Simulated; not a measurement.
The numbers below are computed, except where a source is named.
Species: the rutherfordium ion Rf3+. Configuration: [Rn] 5f14 7s1 (the NIST ground configuration). Code: a radial shooting solver on a logarithmic mesh with Libxc functionals. Model: non-relativistic Kohn-Sham, revTPSS, spin-polarised, spherical densities, point nucleus; open shells are filled with parallel spins first (spin-orbit coupling, left out, can overturn this in heavy ions); meta-GGA in the generalised Kohn-Sham scheme; relativity is left out, which matters for an element this heavy.

Radial electron density D(r) = 4 pi r^2 rho(r):

r (bohr)  D(r) (e/bohr)   spin D(r)
0.001242          12.21    0.000355
0.001457          16.07    0.000467
0.001696          20.73    0.000601
0.001991          26.85    0.000775
0.002336          34.42    0.000988
0.002742          43.58     0.00124
0.003192          53.80     0.00152
0.003745          66.08     0.00183
0.004395          79.60     0.00216
0.005117          93.03     0.00244
0.006005          106.9     0.00267
0.007047          119.3     0.00276
0.008203          128.5     0.00266
0.009627          134.4     0.00231
0.0113            135.7     0.00170
0.01315           133.5    0.000938
0.01543           129.3    0.000145
0.01811           126.8   -0.000314
0.02108           129.6  -0.0000834
0.02474           140.3     0.00113
0.02904           158.5     0.00326
0.0338            178.2     0.00546
0.03967           193.9     0.00674
0.04655           197.6     0.00582
0.05419           189.7     0.00294
0.0636            177.3   -0.000100
0.07463           173.0    0.000205
0.08758           182.5     0.00521
0.102             195.5      0.0108
0.1196            195.9      0.0108
0.1404            175.3     0.00306
0.1635            150.1    -0.00274
0.1918            140.2     0.00393
0.2251            149.6      0.0185
0.2621            153.2      0.0209
0.3075            129.7     0.00634
0.3609            88.83     0.00107
0.4201            61.33      0.0222
0.493             56.52      0.0431
0.5786            61.40      0.0242
0.6735            58.17    -0.00735
0.7904            44.93      0.0100
0.9276            30.65      0.0812
1.08              21.39       0.125
1.267             15.35      0.0848
1.487             10.63     0.00777
1.731             6.644     0.00664
2.032             3.450       0.137
2.384             1.623       0.336
2.798            0.8480       0.465
3.257            0.5371       0.445
3.822            0.3146       0.300
4.485            0.1418       0.140
5.222           0.04914      0.0490
6.128           0.01098      0.0110
7.191          0.001536     0.00154
8.371         0.0001446    0.000145

D(r) has 5 maxima, at r = 0.0109, 0.0447, 0.111, 0.250, 0.597 bohr, and minima at 0.0183, 0.0723, 0.189, 0.470 bohr, inside which lie 1.89, 11.36, 31.51, 61.92 electrons.

The run behind this took 0.32 s on one thread (processor not recorded).
